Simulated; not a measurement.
`FC1([SeH])C[SiH2]1` + `[F][GeH]([F])[Cl]` → `[F][Ge]([F])([Cl])[SeH]` + `FC1C[SiH2]1`  (formal exchange of groups at the Se–C bond)

Computed with an electronic-structure code on PBE0-D4/def2-TZVP structures; ΔE is electronic, products minus reactants. CCSD(T)/CBS adds triple-zeta CCSD(T) − MP2 to the extrapolated MP2 energy (def2 sets, frozen cores). DFT in def2-TZVPP. For Ge, Se outer-core shells are correlated without core-valence functions, which leaves a few kJ/mol of doubt a bond. Scalar relativity is left out up to krypton. Each species was taken in one conformer, which may not be the lowest.

`FC1([SeH])C[SiH2]1`:

Cartesian coordinates in Å:
```
F -0.394 -1.363 1.345
C -0.428 -0.410 0.359
Se -2.171 -0.165 -0.414
C 0.255 0.904 0.740
Si 1.085 -0.011 -0.652
H -2.105 -1.330 -1.308
H -0.294 1.830 0.613
H 0.776 0.840 1.693
H 2.350 -0.697 -0.317
H 0.925 0.402 -2.059
```

`[F][GeH]([F])[Cl]`:

Cartesian coordinates in Å:
```
F 1.067 1.178 -0.605
Ge 0.006 -0.068 -0.098
F 0.943 -1.068 0.929
Cl -1.514 0.814 1.069
H -0.502 -0.857 -1.294
```

`[F][Ge]([F])([Cl])[SeH]`:

```xyz
6

F     0.903   -1.266    1.417
Ge    0.412   -0.228    0.145
F     1.029   -0.951   -1.282
Cl    1.418    1.620    0.345
Se   -1.894   -0.129    0.184
H    -1.868    0.954   -0.810
```

`FC1C[SiH2]1`:

```xyz
9

F    -1.136    1.020   -1.360
C    -0.070    0.763   -0.537
C    -0.406    0.203    0.838
Si    0.577   -0.958   -0.233
H     0.629    1.597   -0.542
H    -1.449   -0.085    0.945
H    -0.017    0.725    1.706
H     2.025   -1.159   -0.016
H    -0.155   -2.107   -0.801
```

(1) Is it downhill or uphill in electronic energy at CCSD(T)/CBS, and by how much? (An estimate is asked.)

(2) What do these levels give: B97M-V, BLYP, CCSD/def2-SVP, CCSD/def2-TZVPP, CCSD(T)/def2-TZVPP, MP2/def2-QZVPP? (An estimate is asked.)

Largest T1 diagnostic among the species: 0.012.

Answers

(1) The program gave: Downhill: ΔE = -20.3 kcal/mol.

(2) The program gave: B97M-V -20.4, BLYP -21.7, CCSD/def2-SVP -21.2, CCSD/def2-TZVPP -20.8, CCSD(T)/def2-TZVPP -20.3, MP2/def2-QZVPP -19.7 kcal/mol.

From BLYP to BHLYP (50 % exact exchange), in def2-TZVPP and without D4, ΔE moves by −1.0 kcal/mol. Leaving LDA and LC-ωPBE aside and taking each functional with its dispersion term where it has one, the values, not all of them listed here, spread over 2.1 kcal/mol, from BHLYP-D4 to revPBE-D4. LDA lies +1.9 kcal/mol from PBE without D4. In def2-TZVPP, CCSD(T) changes the Hartree–Fock value by +3.1 kcal/mol (the triples alone add +0.6 kcal/mol) and MP2 changes it by +3.6 kcal/mol.

Wall-clock times of runs on species here (5 to 10 atoms): revPBE-D4/def2-TZVPP single point (4 runs), 1.4 to 2.6 s each; LC-wPBE/def2-TZVPP single point (2 runs), 2.6 to 3.3 s each; BHLYP-D4/def2-TZVPP single point (4 runs), 2.8 to 4.5 s each; B97M-V/def2-TZVPP single point (4 runs), 6 to 12 s each; PBE0-D4/def2-TZVP relaxation (4 runs), 24 to 39 s each; PBE0-D4/def2-TZVP vibrational analysis (4 runs), 49 s to 3.4 min each. They ran on 2 to 4 threads of Arm Neoverse V1 (where recorded). Some hosts were shared, so the times are rough. The program was a development build.
